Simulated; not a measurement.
Reaction (redistribution): `CN[SiH2]OC` + `O[SiH]([AlH2])S` → `CN[SiH2][AlH2]` + `CO[SiH](O)S`

Computed with an electronic-structure code on PBE0-D4/def2-TZVP structures; ΔE is electronic, products minus reactants. CBS: MP2 limit from def2 TZ/QZ plus the TZ coupled-cluster correction, frozen cores. DFT in def2-TZVPP. One conformer a species, not always the lowest. Close contacts that the SMILES don't draw, and that count in the energies: S···Al 2.49 Å in `O[SiH]([AlH2])S`.

CCSD(T)/CBS gives +0.14 eV.

(1) Another level gave +0.14 eV. Which?
A. PBE/def2-TZVPP
B. PBE0-D4/def2-TZVPP
C. CCSD(T)/def2-TZVPP
D. HF/def2-TZVPP

Largest T1 diagnostic among the species: 0.013.

Answers

(1) C. CCSD(T)/def2-TZVPP 0.14, HF/def2-TZVPP -0.11, PBE0-D4 0.21, PBE 0.26 eV.

From PBE to PBE0 (25 % exact exchange), in def2-TZVPP and without D4, ΔE moves by −0.07 eV. In def2-TZVPP, CCSD(T) changes the Hartree–Fock value by +0.26 eV (the triples alone add +0.05 eV) and MP2 changes it by +0.29 eV.

CCSD(T)/CBS has its own doubt, a few kJ/mol and more with outer-core shells, so smaller differences from it don't rank the levels.

Wall time of a run on species here: PBE0-D4/def2-TZVP vibrational analysis, 2.3 min. It ran on 2 threads of Arm Neoverse V2. Shared host; development build.
